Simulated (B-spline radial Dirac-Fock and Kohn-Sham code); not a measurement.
Two-hole binding energies of Lr⁹⁺

System: Lr⁹⁺ in the configuration 1s2 2s2 2p6 3s2 3p6 3d10 4s2 4p6 4d10 4f14 5s2 5p6 5d10 5f8 6s2 6p6.

Input of the calculation (task.json; shells as n, l, electrons):

```json
{"items": [{
  "Z": 103,
  "q": 9,
  "cfg": [[1, 0, 2], [2, 0, 2], [2, 1, 6], [3, 0, 2], [3, 1, 6], [3, 2, 10], [4, 0, 2], [4, 1, 6], [4, 2, 10], [4, 3, 14], [5, 0, 2], [5, 1, 6], [5, 2, 10], [5, 3, 8], [6, 0, 2], [6, 1, 6]],
  "A": 266,
  "rrms": 5.9465,
  "do": ["binding", "quiet", "double"]
}]}
```

Launch: `python xray_run.py task.json out`

The computed values come from a radial B-spline solver: Dirac-Fock (average of configuration) total-energy differences with a finite nucleus, the Breit interaction including its frequency dependence, and self-energy and vacuum-polarisation corrections. U is the two-hole binding energy less the two single-hole energies, the effective repulsion of the holes after relaxation. Each two-hole energy is an average over J within one jj subconfiguration.

```csv
holes,E(a) (eV),E(b) (eV),E(ab) (eV),U (eV)
1s⁻¹ 3p1/2⁻¹,153128.6,7658.7,161040.4,253.1
1s⁻¹ 3d5/2⁻¹,153128.6,5056.5,158348.3,163.2
2s⁻¹ 2p1/2⁻¹,30266.7,29276.7,59942.7,399.3
2s⁻¹ 2p3/2⁻¹,30266.7,22532.7,53134.7,335.3
2p1/2⁻¹ 3s⁻¹,29276.7,8112.0,37562.3,173.6
2s⁻¹ 3p3/2⁻¹,30266.7,6047.6,36466.1,151.8
2s⁻¹ 3d3/2⁻¹,30266.7,5355.3,35794.3,172.3
2p3/2⁻¹ 3d5/2⁻¹,22532.7,5056.5,?,?
3p1/2⁻²,7658.7,7658.7,15455.9,138.5
3d5/2⁻²,5056.5,5056.5,10236.4,123.3
4d3/2⁻²,1370.3,1370.3,2791.7,51.1
4f5/2⁻¹ 4f7/2⁻¹,855.0,833.6,1742.9,54.2
5d3/2⁻¹ 5d5/2⁻¹,343.1,324.9,695.5,27.5
5d5/2⁻²,324.9,324.9,676.8,26.9
```

Question: Give the missing two-hole energy and U.

Answer: E(ab) = 27746.9 eV and U = 157.7 eV.
